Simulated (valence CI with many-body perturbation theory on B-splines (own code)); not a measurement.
# Level structure of Rn³⁷⁺

Method: valence CI with perturbative core correlation (CI+MBPT): three valence electrons over a frozen Dirac-Fock core [Kr] 4d10, radial functions for each j: 7 s, 7 p, 7 d, 7 f, 4 g, 2 h, with the one-electron correlation potential Σ1, the two-electron term Σ2, the three-electron term Σ3, Breit, model QED; selected CI, second order for the rest, scaled by the run's own slope (own B-spline code, finite nucleus).

No measured spectrum was set against this ion. As an estimate, large intervals hold to a few tenths of a per cent, small ones and those within an open d or f shell to about a per cent. Excitations out of the core, of the other parity, are not computed and may begin above about 216 eV (a cautious bound); beyond it only levels of the ground parity were kept, without lifetimes.

Levels 1 to 45 of 73, with energies above the lowest level, (4f5/2^3) J=9/2. "Leading %" is the weight of the configuration and term that name the level; weights of strongly mixed levels are sums over their largest components and can fall short. In the jj column 3d3/2^4 stands for four electrons in 3d with j = 3/2.

| No. | Configuration | Term | J | E (cm⁻¹) | Leading % | Leading jj | Second component | g |
| --- | --- | --- | --- | --- | --- | --- | --- | --- |
| 1 | 4f3 | 4I° | 9/2 | 0 | 69 | 4f5/2^3 (94 %) | 26 % 4f3 2H° | 0.790 |
| 2 | 4f3 | 4F° | 3/2 | 49958 | 43 | 4f5/2^3 (93 %) | 38 % 4f3 2D° | 0.746 |
| 3 | 4f3 | 4I° | 11/2 | 64663 | 90 | 4f5/2^2 4f7/2 (97 %) | 9 % 4f3 2H° | 0.973 |
| 4 | 4f3 | 4G° | 5/2 | 79056 | 48 | 4f5/2^3 (86 %) | 25 % 4f3 2F° | 0.781 |
| 5 | 4f3 | 2G° | 9/2 | 93846 | 35 | 4f5/2^2 4f7/2 (93 %) | 23 % 4f3 4I° | 1.002 |
| 6 | 4f3 | 4I° | 13/2 | 102760 | 62 | 4f5/2^2 4f7/2 (75 %) | 33 % 4f3 2K° | 1.044 |
| 7 | 4f3 | 4F° | 5/2 | 110470 | 63 | 4f5/2^2 4f7/2 (95 %) | 21 % 4f3 4G° | 0.952 |
| 8 | 4f3 | 4S° | 3/2 | 111970 | 44 | 4f5/2^2 4f7/2 (96 %) | 27 % 4f3 2P° | 1.369 |
| 9 | 4f3 | 2G° | 7/2 | 113270 | 52 | 4f5/2^2 4f7/2 (97 %) | 31 % 4f3 4F° | 1.011 |
| 10 | 4f3 | 2K° | 15/2 | 127960 | 43 | 4f5/2^2 4f7/2 (76 %) | 33 % 4f3 4I° | 1.077 |
| 11 | 4f3 | 4G° | 7/2 | 132530 | 66 | 4f5/2^2 4f7/2 (92 %) | 23 % 4f3 4F° | 1.057 |
| 12 | 4f3 | 2H° | 11/2 | 151200 | 43 | 4f5/2^2 4f7/2 (83 %) | 32 % 4f3 2I° | 1.071 |
| 13 | 4f3 | 4D° | 1/2 | 151430 | 56 | 4f5/2^2 4f7/2 (97 %) | 44 % 4f3 2P° | 0.288 |
| 14 | 4f3 | 4D° | 3/2 | 152350 | 42 | 4f5/2^2 4f7/2 (85 %) | 32 % 4f3 2D° | 1.080 |
| 15 | 4f3 | 4D° | 5/2 | 154240 | 40 | 4f5/2^2 4f7/2 (92 %) | 35 % 4f3 2D° | 1.137 |
| 16 | 4f3 | 4F° | 9/2 | 158140 | 36 | 4f5/2^2 4f7/2 (56 %) | 25 % 4f3 2H° | 1.139 |
| 17 | 4f3 | 2K° | 13/2 | 158530 | 57 | 4f5/2 4f7/2^2 (77 %) | 38 % 4f3 4I° | 1.002 |
| 18 | 4f3 | 4G° | 9/2 | 180380 | 41 | 4f5/2 4f7/2^2 (86 %) | 36 % 4f3 2H° | 1.074 |
| 19 | 4f3 | 2L° | 15/2 | 183900 | 52 | 4f5/2 4f7/2^2 (58 %) | 48 % 4f3 4I° | 1.060 |
| 20 | 4f3 | 2G° | 7/2 | 184530 | 45 | 4f5/2 4f7/2^2 (96 %) | 43 % 4f3 4F° | 1.050 |
| 21 | 4f3 | 2H° | 11/2 | 189200 | 74 | 4f5/2 4f7/2^2 (77 %) | 15 % 4f3 2I° | 1.060 |
| 22 | 4f3 | 2D° | 3/2 | 195380 | 35 | 4f5/2 4f7/2^2 (89 %) | 29 % 4f3 4S° | 1.227 |
| 23 | 4f3 | 2D° | 5/2 | 208320 | 73 | 4f5/2 4f7/2^2 (95 %) | 16 % 4f3 4F° | 1.181 |
| 24 | 4f3 | 2H° | 9/2 | 215950 | 56 | 4f5/2 4f7/2^2 (78 %) | 19 % 4f3 4G° | 1.040 |
| 25 | 4f3 | 4G° | 11/2 | 219240 | 48 | 4f5/2 4f7/2^2 (91 %) | 34 % 4f3 2I° | 1.117 |
| 26 | 4f3 | 4D° | 7/2 | 221330 | 81 | 4f5/2 4f7/2^2 (56 %) | 12 % 4f3 2F° | 1.352 |
| 27 | 4f3 | 2P° | 1/2 | 222040 | 56 | 4f5/2 4f7/2^2 (97 %) | 44 % 4f3 4D° | 0.365 |
| 28 | 4f3 | 2I° | 13/2 | 229020 | 90 | 4f5/2 4f7/2^2 (98 %) | 10 % 4f3 2K° | 1.058 |
| 29 | 4f3 | 2L° | 17/2 | 235000 | 100 | 4f5/2 4f7/2^2 (100 %) |  | 1.054 |
| 30 | 4f3 | 2D° | 3/2 | 235210 | 47 | 4f5/2 4f7/2^2 (92 %) | 34 % 4f3 4D° | 1.011 |
| 31 | 4f3 | 2F° | 5/2 | 247390 | 51 | 4f5/2 4f7/2^2 (96 %) | 32 % 4f3 4D° | 1.005 |
| 32 | 4f3 | 2K° | 15/2 | 255950 | 56 | 4f7/2^3 (78 %) | 25 % 4f3 2L° | 1.056 |
| 33 | 4f3 | 2G° | 9/2 | 260090 | 62 | 4f7/2^3 (74 %) | 17 % 4f3 4F° | 1.121 |
| 34 | 4f3 | 2F° | 7/2 | 284390 | 52 | 4f5/2^2 4f7/2 (50 %) | 42 % 4f3 2G° | 1.034 |
| 35 | 4f3 | 2F° | 7/2 | 288140 | 50 | 4f5/2 4f7/2^2 (84 %) | 38 % 4f3 2G° | 1.070 |
| 36 | 4f3 | 2D° | 3/2 | 290950 | 48 | 4f7/2^3 (94 %) | 34 % 4f3 2P° | 1.073 |
| 37 | 4f3 | 2H° | 11/2 | 292470 | 56 | 4f7/2^3 (87 %) | 24 % 4f3 4G° | 1.098 |
| 38 | 4f3 | 2G° | 9/2 | 293300 | 75 | 4f5/2 4f7/2^2 (71 %) | 21 % 4f3 2H° | 1.073 |
| 39 | 4f3 | 2D° | 5/2 | 312050 | 60 | 4f7/2^3 (70 %) | 23 % 4f3 2F° | 1.124 |
| 40 | 4f3 | 2F° | 5/2 | 393410 | 95 | 4f5/2 4f7/2^2 (72 %) |  | 0.872 |
| 41 | 4f3 | 2F° | 7/2 | 393550 | 74 | 4f7/2^3 (73 %) | 18 % 4f3 2G° | 1.108 |
| 42 | 4f2 5p | 4I° | 9/2 | 2868100 | 57 | 4f5/2^2 5p1/2 (99 %) | 32 % 4f2 5p 2H° | 0.817 |
| 43 | 4f2 5p | 2G° | 7/2 | 2881300 | 41 | 4f5/2^2 5p1/2 (99 %) | 36 % 4f2 5p 4H° | 0.845 |
| 44 | 4f2 5p | 4G° | 5/2 | 2899700 | 55 | 4f5/2^2 5p1/2 (95 %) | 35 % 4f2 5p 2F° | 0.734 |
| 45 | 4f2 5p | 2D° | 3/2 | 2906600 | 44 | 4f5/2^2 5p1/2 (94 %) | 34 % 4f2 5p 4F° | 0.775 |

Where two levels of one J and parity lie close, their mixing, g and order are uncertain.

The ionisation energy to 4f2 3H_4 of the next ion comes out as 1577.2 eV (NIST: 1590 ± 70 eV (theoretical)). All 73 levels together are meant to be complete up to 1741300 cm⁻¹.

Time and hardware: the calculation behind this took 70 s of wall time on one thread of Intel Xeon at 2.3 GHz. The host was shared, so the time is rough.
